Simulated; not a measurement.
Ac0.25+, configuration [Rn] 5f0.75 6d1 7s1 (fractional occupations, a model configuration). All-electron calculation, Dirac Kohn-Sham, PBE, spin-unpolarised, spherical densities, point nucleus; open shells are shared between the two j in proportion to 2j + 1. Program: a radial shooting solver on a logarithmic mesh with Libxc functionals.

Unscreened Slater integrals over Kohn-Sham orbitals (eV). Large and small components are both included.

| integral | value |
|---|---|
| F0(5f7/2,5f7/2) | 5.4103 |
| F2(5f7/2,5f7/2) | 2.0322 |
| F4(5f7/2,5f7/2) | 1.2305 |
| F6(5f7/2,5f7/2) | 0.87245 |
| F0(5f7/2,5f5/2) | 7.4060 |
| F2(5f7/2,5f5/2) | 2.9623 |
| F4(5f7/2,5f5/2) | 1.8129 |
| G2(5f7/2,5f5/2) | 2.9466 |
| G4(5f7/2,5f5/2) | 1.8096 |
| G6(5f7/2,5f5/2) | 1.2941 |
| F0(5f7/2,6d5/2) | 5.6869 |
| F2(5f7/2,6d5/2) | 2.0387 |
| F4(5f7/2,6d5/2) | 1.1688 |
| G1(5f7/2,6d5/2) | 2.0723 |
| G3(5f7/2,6d5/2) | 1.2578 |
| G5(5f7/2,6d5/2) | 0.87622 |
| F0(5f7/2,6d3/2) | 5.8848 |
| F2(5f7/2,6d3/2) | 2.1557 |
| G3(5f7/2,6d3/2) | 1.3467 |
| G5(5f7/2,6d3/2) | 0.93927 |
| F0(5f5/2,5f5/2) | 10.430 |
| F2(5f5/2,5f5/2) | 4.5229 |
| F4(5f5/2,5f5/2) | 2.8002 |
| F0(5f5/2,6d5/2) | 7.6394 |
| F2(5f5/2,6d5/2) | 2.8400 |
| F4(5f5/2,6d5/2) | 1.6312 |
| G1(5f5/2,6d5/2) | 2.7407 |
| G3(5f5/2,6d5/2) | 1.7132 |
| G5(5f5/2,6d5/2) | 1.2055 |
| F0(5f5/2,6d3/2) | 7.9498 |
| F2(5f5/2,6d3/2) | 3.0404 |
| G1(5f5/2,6d3/2) | 2.9859 |
| G3(5f5/2,6d3/2) | 1.8655 |
| F0(6d5/2,6d5/2) | 6.7122 |
| F2(6d5/2,6d5/2) | 3.4136 |
| F4(6d5/2,6d5/2) | 2.2195 |
| F0(6d5/2,6d3/2) | 6.8933 |
| F2(6d5/2,6d3/2) | 3.5049 |
| G2(6d5/2,6d3/2) | 3.4983 |
| G4(6d5/2,6d3/2) | 2.2773 |
| F0(6d3/2,6d3/2) | 7.0908 |
| F2(6d3/2,6d3/2) | 3.6180 |

The run behind this took 0.66 s on one thread (processor not recorded).
